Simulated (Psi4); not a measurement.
Al2Cl4F2, singlet, at a GFN2-xTB geometry (such geometries of metal compounds can be far from the true shape), with bond 4-1 at 1.3 times its length. Base run: PBE/STO-3G run with Psi4.

Geometry (Å):
```xyz
8

Al     1.4642    -0.0104     0.0060
Al    -1.4642     0.0104    -0.0060
F      0.0082     1.1584     0.0018
Cl     2.3871    -0.0208     2.4533
Cl     2.1895    -0.0127    -1.8707
F     -0.0082    -1.1584    -0.0018
Cl    -2.1895     0.0127     1.8707
Cl    -2.1741     0.0184    -1.8886
```
Charge 0, spin multiplicity 1.
All else is at Psi4's defaults (density fitting).
Base energy -2495.74051 Eh.

Each row names what was changed in the base input (with any setting that the change needs).

```json
[
 {"change": "base", "ΔE vs base (µEh)": "0.0", "SCF cycles": "9", "grid points": "161262", "basis functions": "64"},
 {"change": "e_convergence = 1e-4", "ΔE vs base (µEh)": "0.0", "SCF cycles": "9", "grid points": "161262", "basis functions": "64"},
 {"change": "d_convergence = 1e-4", "ΔE vs base (µEh)": "0.0", "SCF cycles": "8", "grid points": "161262", "basis functions": "64"},
 {"change": "basis_guess = true", "ΔE vs base (µEh)": "0.0", "SCF cycles": "7", "grid points": "161263", "basis functions": "64"},
 {"change": "scf_type = out_of_core", "ΔE vs base (µEh)": "5417", "SCF cycles": "9", "grid points": "161262", "basis functions": "64"},
 {"change": "dft_spherical_points = 974", "ΔE vs base (µEh)": "22.1", "SCF cycles": "9", "grid points": "517388", "basis functions": "64"},
 {"change": "cholesky_tolerance = 1e-3 (with scf_type cd)", "ΔE vs base (µEh)": "-901", "SCF cycles": "9", "grid points": "161262", "basis functions": "64"},
 {"change": "scf_type = disk_df", "ΔE vs base (µEh)": "0.0", "SCF cycles": "9", "grid points": "161262", "basis functions": "64"},
 {"change": "e_convergence = 1e-10", "ΔE vs base (µEh)": "0.0", "SCF cycles": "10", "grid points": "161262", "basis functions": "64"},
 {"change": "dft_spherical_points = 590", "ΔE vs base (µEh)": "9.5", "SCF cycles": "9", "grid points": "313685", "basis functions": "64"},
 {"change": "level_shift = 1.0", "ΔE vs base (µEh)": "0.0", "SCF cycles": "10", "grid points": "161262", "basis functions": "64"},
 {"change": "guess = core", "ΔE vs base (µEh)": "0.0", "SCF cycles": "11", "grid points": "161262", "basis functions": "64"},
 {"change": "dft_radial_points = 150", "ΔE vs base (µEh)": "4.5", "SCF cycles": "9", "grid points": "320122", "basis functions": "64"}
]
```
